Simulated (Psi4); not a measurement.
C₃H₉O₃Si, charge -1, singlet, geometry from GFN2-xTB (a state made from the parent by changing its charge) (a gas-phase anion, which may not be bound at this level); BHHLYP/STO-3G (Psi4).

Here is a job for Psi4.
```
memory 2 GB

molecule mol {
-1 1
  C     2.318989   -0.901373    0.320610
  O     1.516937    0.209206    0.446222
  Si    0.010652    0.189268   -0.300094
  C    -0.405600    2.056615   -0.220097
  O    -0.106681   -0.515200   -1.665919
  O    -0.941042   -0.496980    0.933855
  C    -2.264978   -0.737518    0.655207
  H     1.986357   -1.713833    0.981766
  H     2.303831   -1.282549   -0.706465
  H     3.349884   -0.632931    0.588272
  H    -1.463039    2.194867   -0.437918
  H     0.153018    2.614445   -0.965505
  H    -0.204195    2.499731    0.750552
  H    -2.695153   -1.361397    1.449763
  H    -2.841090    0.199406    0.599973
  H    -2.382929   -1.250039   -0.306708
}

set basis sto-3g
set reference rks

energy('bhhlyp')
print_variables()
```

It wrote (shortened):

```
   => Loading Basis Set <=

    Name: STO-3G
    Role: ORBITAL
    Keyword: BASIS

         ---------------------------------------------------------
                                   SCF
               by Justin Turney, Rob Parrish, Andy Simmonett
                          and Daniel G. A. Smith
                              RKS Reference
         ---------------------------------------------------------

  ==> Geometry <==

    Molecular point group: c1
    Full point group: C1

    Geometry (in Angstrom), charge = -1, multiplicity = 1:

       Center              X                  Y                   Z               Mass
    ------------   -----------------  -----------------  -----------------  -----------------
         C            2.304309990071    -0.890978601391     0.336556746729    12.000000000000
         O            1.502257990071     0.219600398609     0.462168746729    15.994914619570
         SI          -0.004027009929     0.199662398609    -0.284147253271    27.976926534650
         C           -0.420279009929     2.067009398609    -0.204150253271    12.000000000000
         O           -0.121360009929    -0.504805601391    -1.649972253271    15.994914619570
         O           -0.955721009929    -0.486585601391     0.949801746729    15.994914619570
         C           -2.279657009929    -0.727123601391     0.671153746729    12.000000000000
         H            1.971677990071    -1.703438601391     0.997712746729     1.007825032230
         H            2.289151990071    -1.272154601391    -0.690518253271     1.007825032230
         H            3.335204990071    -0.622536601391     0.604218746729     1.007825032230
         H           -1.477718009929     2.205261398609    -0.421971253271     1.007825032230
         H            0.138338990071     2.624839398609    -0.949558253271     1.007825032230
         H           -0.218874009929     2.510125398609     0.766498746729     1.007825032230
         H           -2.709832009929    -1.351002601391     1.465709746729     1.007825032230
         H           -2.855769009929     0.209800398609     0.615919746729     1.007825032230
         H           -2.397608009929    -1.239644601391    -0.290761253271     1.007825032230

  Running in c1 symmetry.

  Rotational constants: A =      0.09394  B =      0.05710  C =      0.05064 [cm^-1]
  Rotational constants: A =   2816.27607  B =   1711.92756  C =   1518.13660 [MHz]
  Nuclear repulsion =  417.395537395232054

  Charge       = -1
[...]
   @DF-RKS iter   4:  -626.72383138584360   -1.11213e-02   6.53093e-04 DIIS/ADIIS
   @DF-RKS iter   5:  -626.72456907708874   -7.37691e-04   1.07766e-04 DIIS/ADIIS
   @DF-RKS iter   6:  -626.72458961696486   -2.05399e-05   3.43316e-05 DIIS
   @DF-RKS iter   7:  -626.72459213032107   -2.51336e-06   5.04325e-06 DIIS
   @DF-RKS iter   8:  -626.72459219864311   -6.83220e-08   1.60972e-06 DIIS
   @DF-RKS iter   9:  -626.72459220405403   -5.41093e-09   2.38582e-07 DIIS
  Energy and wave function converged.

  ==> Post-Iterations <==

   Electrons on quadrature grid:
      Ntotal   =   66.0000398907 ; deviation = 3.989e-05

    Orbital Energies [Eh]
    ---------------------

    Doubly Occupied:

[...]
    Virtual:

[...]
    Final Occupation by Irrep:
              A
    DOCC [    33 ]
    NA   [    33 ]
    NB   [    33 ]

  @DF-RKS Final Energy:  -626.72459220405403

   => Energetics <=

    Nuclear Repulsion Energy =            417.3955373952320542
    One-Electron Energy =               -1712.7600552932569826
    Two-Electron Energy =                 703.4086820856208533
    DFT Exchange-Correlation Energy =     -34.7687563916498306
    Empirical Dispersion Energy =           0.0000000000000000
    VV10 Nonlocal Energy =                  0.0000000000000000
    Total Energy =                       -626.7245922040540336

Computation Completed

Properties will be evaluated at   0.000000,   0.000000,   0.000000 [a0]

Properties computed using the SCF density matrix

 Multipole Moments:

 ------------------------------------------------------------------------------------
     Multipole            Electronic (a.u.)      Nuclear  (a.u.)        Total (a.u.)
 ------------------------------------------------------------------------------------

 L = 1.  Multiply by 2.5417464519 to convert [e a0] to [Debye]
 Dipole X            :          1.7480702           -1.8030740           -0.0550037
 Dipole Y            :         -1.2486753            1.2767744            0.0280991
 Dipole Z            :         -1.2623598            1.9587702            0.6964104
 Magnitude           :                                                    0.6991440

 ------------------------------------------------------------------------------------

  Variable Map:
  ----------------------------------------------------------------------------
[...]
  Array Variable Map:
  ----------------------------------------------------------------------------
[...]
[...]
```
